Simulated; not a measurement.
Born–Oppenheimer molecular dynamics of C$_{3}$H$_{9}$BO$_{3}$ (16 atoms, charge 0, multiplicity 1). It starts from a relaxed structure.

Level of theory: RKS PBE-D4/6-31G.

| Item | Value |
| --- | --- |
| ensemble | NVE (velocity Verlet) |
| time step | 0.25 fs |
| steps asked | 100 |
| starting velocities drawn for | 1000 K |
| seed | 376266 |

Frames 0.25 fs apart, positions in Å.

Velocities at 12.5 fs (Å/ps):

```
C -0.61 -1.51 4.80
B 6.22 -6.33 15.01
C -3.68 3.03 -5.28
O 5.54 -3.68 -7.64
C 0.04 -0.39 -6.46
O -5.36 4.05 1.02
O -8.35 1.00 -1.86
H 20.23 37.38 -5.50
H 6.32 11.59 -9.44
H 6.60 13.41 0.72
H -8.46 -20.25 -22.65
H 29.01 14.78 35.42
H -21.77 -8.10 -31.90
H 28.81 -3.58 63.30
H 16.05 15.93 6.67
H 36.68 -28.29 19.70
```

```xyz
16
Properties=species:S:1:pos:R:3 time_fs=12.5 energy_less_start_eV=0.592 T=674
C 1.102 -1.074 2.094
B 1.740 -0.385 0.826
C 0.969 0.245 -0.381
O -0.506 -0.251 -0.431
C -1.382 0.354 -1.384
O -1.458 1.723 -1.096
O -2.650 -0.180 -1.239
H 1.035 -0.328 2.950
H 1.732 -1.886 2.453
H 0.108 -1.461 1.914
H 2.918 -0.036 0.869
H 0.871 1.353 -0.208
H 1.548 0.098 -1.324
H -1.115 0.199 -2.412
H -1.677 2.217 -2.012
H -2.751 -0.640 -0.406
16
Properties=species:S:1:pos:R:3 time_fs=12.8 energy_less_start_eV=0.586 T=677
C 1.102 -1.075 2.095
B 1.741 -0.387 0.829
C 0.968 0.246 -0.382
O -0.505 -0.252 -0.433
C -1.382 0.354 -1.386
O -1.459 1.724 -1.096
O -2.652 -0.180 -1.239
H 1.041 -0.319 2.948
H 1.734 -1.883 2.451
H 0.110 -1.457 1.914
H 2.916 -0.041 0.863
H 0.878 1.357 -0.199
H 1.542 0.096 -1.332
H -1.107 0.198 -2.397
H -1.673 2.221 -2.010
H -2.742 -0.647 -0.401
16
Properties=species:S:1:pos:R:3 time_fs=13.0 energy_less_start_eV=0.588 T=676
C 1.102 -1.075 2.096
B 1.743 -0.388 0.833
C 0.967 0.247 -0.383
O -0.504 -0.253 -0.435
C -1.381 0.354 -1.387
O -1.461 1.726 -1.096
O -2.655 -0.180 -1.240
H 1.046 -0.310 2.946
H 1.736 -1.881 2.449
H 0.111 -1.454 1.914
H 2.914 -0.046 0.857
H 0.886 1.360 -0.191
H 1.536 0.094 -1.340
H -1.099 0.197 -2.382
H -1.668 2.224 -2.006
H -2.733 -0.655 -0.394
16
Properties=species:S:1:pos:R:3 time_fs=13.2 energy_less_start_eV=0.596 T=671
C 1.102 -1.075 2.097
B 1.744 -0.390 0.837
C 0.965 0.247 -0.385
O -0.502 -0.254 -0.437
C -1.381 0.353 -1.389
O -1.462 1.727 -1.096
O -2.657 -0.180 -1.240
H 1.051 -0.301 2.943
H 1.738 -1.879 2.447
H 0.111 -1.451 1.914
H 2.912 -0.052 0.851
H 0.894 1.363 -0.182
H 1.530 0.092 -1.348
H -1.091 0.195 -2.369
H -1.664 2.227 -2.001
H -2.724 -0.663 -0.388
16
Properties=species:S:1:pos:R:3 time_fs=13.5 energy_less_start_eV=0.608 T=665
C 1.101 -1.075 2.098
B 1.746 -0.391 0.841
C 0.964 0.248 -0.386
O -0.501 -0.255 -0.439
C -1.381 0.353 -1.390
O -1.463 1.728 -1.096
O -2.659 -0.180 -1.241
H 1.056 -0.293 2.940
H 1.740 -1.877 2.446
H 0.111 -1.448 1.914
H 2.909 -0.057 0.846
H 0.901 1.366 -0.174
H 1.523 0.090 -1.355
H -1.082 0.194 -2.357
H -1.659 2.229 -1.995
H -2.715 -0.670 -0.381
16
Properties=species:S:1:pos:R:3 time_fs=13.8 energy_less_start_eV=0.621 T=658
C 1.101 -1.076 2.100
B 1.747 -0.393 0.845
C 0.963 0.249 -0.387
O -0.499 -0.255 -0.440
C -1.381 0.353 -1.391
O -1.465 1.730 -1.096
O -2.661 -0.180 -1.241
H 1.062 -0.285 2.937
H 1.743 -1.875 2.444
H 0.110 -1.445 1.914
H 2.907 -0.063 0.840
H 0.909 1.368 -0.165
H 1.516 0.088 -1.363
H -1.072 0.192 -2.347
H -1.654 2.230 -1.987
H -2.705 -0.678 -0.375
16
Properties=species:S:1:pos:R:3 time_fs=14.0 energy_less_start_eV=0.633 T=651
C 1.101 -1.076 2.101
B 1.749 -0.394 0.849
C 0.962 0.250 -0.389
O -0.497 -0.256 -0.442
C -1.381 0.353 -1.392
O -1.466 1.731 -1.096
O -2.663 -0.180 -1.242
H 1.067 -0.278 2.933
H 1.746 -1.874 2.443
H 0.109 -1.443 1.914
H 2.905 -0.069 0.834
H 0.917 1.369 -0.157
H 1.509 0.086 -1.370
H -1.062 0.189 -2.340
H -1.649 2.232 -1.979
H -2.696 -0.685 -0.368
16
Properties=species:S:1:pos:R:3 time_fs=14.2 energy_less_start_eV=0.641 T=647
C 1.101 -1.076 2.102
B 1.750 -0.395 0.852
C 0.961 0.251 -0.390
O -0.496 -0.257 -0.444
C -1.381 0.353 -1.393
O -1.467 1.733 -1.096
O -2.666 -0.180 -1.242
H 1.073 -0.272 2.928
H 1.749 -1.873 2.443
H 0.107 -1.440 1.914
H 2.904 -0.075 0.828
H 0.925 1.371 -0.150
H 1.501 0.085 -1.377
H -1.051 0.186 -2.334
H -1.643 2.232 -1.969
H -2.687 -0.692 -0.362
16
Properties=species:S:1:pos:R:3 time_fs=14.5 energy_less_start_eV=0.645 T=645
C 1.101 -1.076 2.103
B 1.751 -0.396 0.856
C 0.959 0.251 -0.391
O -0.494 -0.258 -0.446
C -1.381 0.353 -1.394
O -1.468 1.735 -1.096
O -2.668 -0.180 -1.243
H 1.078 -0.266 2.923
H 1.752 -1.872 2.442
H 0.105 -1.438 1.914
H 2.902 -0.081 0.823
H 0.933 1.372 -0.142
H 1.492 0.083 -1.384
H -1.039 0.183 -2.331
H -1.638 2.233 -1.959
H -2.678 -0.699 -0.356
16
Properties=species:S:1:pos:R:3 time_fs=14.8 energy_less_start_eV=0.645 T=645
C 1.101 -1.075 2.104
B 1.753 -0.397 0.860
C 0.958 0.252 -0.392
O -0.492 -0.259 -0.448
C -1.381 0.353 -1.395
O -1.470 1.737 -1.097
O -2.670 -0.180 -1.243
H 1.083 -0.260 2.918
H 1.756 -1.872 2.443
H 0.102 -1.435 1.914
H 2.901 -0.087 0.817
H 0.941 1.372 -0.135
H 1.484 0.082 -1.390
H -1.027 0.180 -2.330
H -1.633 2.233 -1.949
H -2.670 -0.705 -0.351
16
Properties=species:S:1:pos:R:3 time_fs=15.0 energy_less_start_eV=0.643 T=645
C 1.101 -1.075 2.106
B 1.754 -0.399 0.864
C 0.957 0.253 -0.393
O -0.491 -0.260 -0.450
C -1.381 0.354 -1.395
O -1.471 1.738 -1.097
O -2.673 -0.180 -1.243
H 1.089 -0.255 2.912
H 1.760 -1.872 2.443
H 0.099 -1.433 1.913
H 2.900 -0.094 0.811
H 0.949 1.371 -0.128
H 1.475 0.081 -1.396
H -1.014 0.176 -2.331
H -1.627 2.234 -1.938
H -2.661 -0.711 -0.347
16
Properties=species:S:1:pos:R:3 time_fs=15.2 energy_less_start_eV=0.643 T=646
C 1.102 -1.075 2.107
B 1.755 -0.400 0.867
C 0.955 0.253 -0.395
O -0.489 -0.261 -0.452
C -1.382 0.354 -1.395
O -1.472 1.740 -1.097
O -2.675 -0.181 -1.244
H 1.094 -0.250 2.906
H 1.764 -1.872 2.444
H 0.096 -1.431 1.913
H 2.900 -0.100 0.806
H 0.957 1.371 -0.122
H 1.466 0.080 -1.401
H -1.001 0.172 -2.334
H -1.622 2.234 -1.927
H -2.652 -0.716 -0.344
```

Of the whole run (25 fs, mean temperature of the second half 484 K): The conserved energy stayed within 0.18 meV per atom of its start (net change 0.093 meV per atom), so the integration is sound. A run of 0.025 ps of so small a system gives no equilibrium averages. Limits of this set-up: no polarisation functions.

Run time: 5.4 min on 1 thread of Arm Neoverse V2 (shared host), peak memory 0.14 GiB.
